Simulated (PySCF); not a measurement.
The PySCF input:
```python
from pyscf import gto, scf, dft, solvent

mol = gto.M(
    atom='''
Si   -0.00188956    0.07393088    0.00321608
H    -1.33266146   -0.55380383    0.02090851
H     1.35911528   -0.48122846   -0.06593367
''',
    basis='cc-pvdz',
    charge=1,
    spin=1,
    verbose=4,
)

mf = dft.UKS(mol)
mf.xc = 'b3lyp'
mf = mf.PCM()
mf.with_solvent.method = 'IEF-PCM'
mf.with_solvent.eps = 46.826
mf.with_solvent.r_probe = 0.5
mf.kernel()
mf.analyze()
```

**Question.** What does this run give for the HOMO energy, total energy, number of basis functions, <S^2>?

**Answer.** 
```json
{
  "HOMO energy": "-9.56 eV",
  "total_energy": "-290.3812 Eh",
  "number_of_basis_functions": "28",
  "<S^2>": "0.751"
}
```

These values belong to the state on which the SCF converged, which isn't shown to be the lowest.
